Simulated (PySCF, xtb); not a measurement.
Ga(Cl)(Me)(OH) (CH4ClGaO), SMILES [CH3][Ga]([OH])[Cl]. Other conformers were not sampled.

Harmonic wavenumbers (cm⁻¹) from GFN2-xTB (xtb) at its own minimum, in rising order: 22, 98, 125, 156, 344, 346, 415, 506, 573, 671, 703, 1229, 1405, 1417, 2970, 2981, 2991, 3650.

### Question
What does PBE-D3(BJ)/def2-SVP (PySCF) give at its own minimum? (The exact figures need the calculation; the answer reports its results.)

### Answer
32, 126, 148, 163, 390, 396, 572, 687, 709, 731, 816, 1169, 1376, 1378, 2992, 3099, 3113, 3730. Paired by order, the mean absolute difference is 71 cm⁻¹ and the zero-point energies are 29.5 and 30.9 kcal/mol.
